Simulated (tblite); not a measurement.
Parent: `[CH3:1][O:2][C@@H:3]([F:4])[SiH2:5][SiH3:6]` with C1–O2–C3–F4 66°, O2–C3–Si5–Si6 -46°, C2H9FOSi2.

Computed geometry: GFN2-xTB, gas phase. One conformer each, not checked by frequencies here.

| coordinate of the parent | value |
| --- | --- |
| C1–O2 | 1.416 Å |
| O2–C3 | 1.376 Å |
| C3–F4 | 1.399 Å |
| C3–Si5 | 1.925 Å |
| Si5–Si6 | 2.312 Å |
| C1–O2–C3 | 115.5° |
| O2–C3–F4 | 109.6° |
| O2–C3–Si5 | 104.5° |
| F4–C3–Si5 | 110.0° |
| C3–Si5–Si6 | 105.4° |

Problem. How does the shared frame change in `[CH3:1][O:2][C@@H:3]([F:4])[SiH2:5][SiH2:6][CH2:7][SiH3:8]` with C1–O2–C3–F4 67°, O2–C3–Si5–Si6 -40°, C3–Si5–Si6–C7 -50°, Si5–Si6–C7–Si8 -62°, C3H13FOSi3? Atoms pair as C1 = C1, O2 = O2, C3 = C3, F4 = F4, Si5 = Si5, Si6 = Si6 (parent first).

Solution. 
```
    parent    relative  value in the relative  change
     C1–O2       C1–O2                1.415 Å  -0.001
     O2–C3       O2–C3                1.377 Å  +0.001
     C3–F4       C3–F4                1.399 Å   0.000
    C3–Si5      C3–Si5                1.928 Å  +0.003
   Si5–Si6     Si5–Si6                2.314 Å  +0.002
  C1–O2–C3    C1–O2–C3                 115.6°    +0.1
  O2–C3–F4    O2–C3–F4                 109.4°    -0.2
 O2–C3–Si5   O2–C3–Si5                 104.5°     0.0
 F4–C3–Si5   F4–C3–Si5                 110.3°    +0.3
C3–Si5–Si6  C3–Si5–Si6                 105.0°    -0.4
```

No shared bond changes by more than 0.004 Å. Bonds of the relative outside the shared frame: Si6–C7 1.904, C7–Si8 1.902 Å. Point group C1 → C1.

Time and hardware: of two timed runs behind this (GFN2-xTB geometry optimisation; inputs of 15 to 21 atoms), the shorter needed 1 s of wall time and the longer 2.3 s, on one thread of Arm Neoverse N1. The hosts were shared with other jobs.
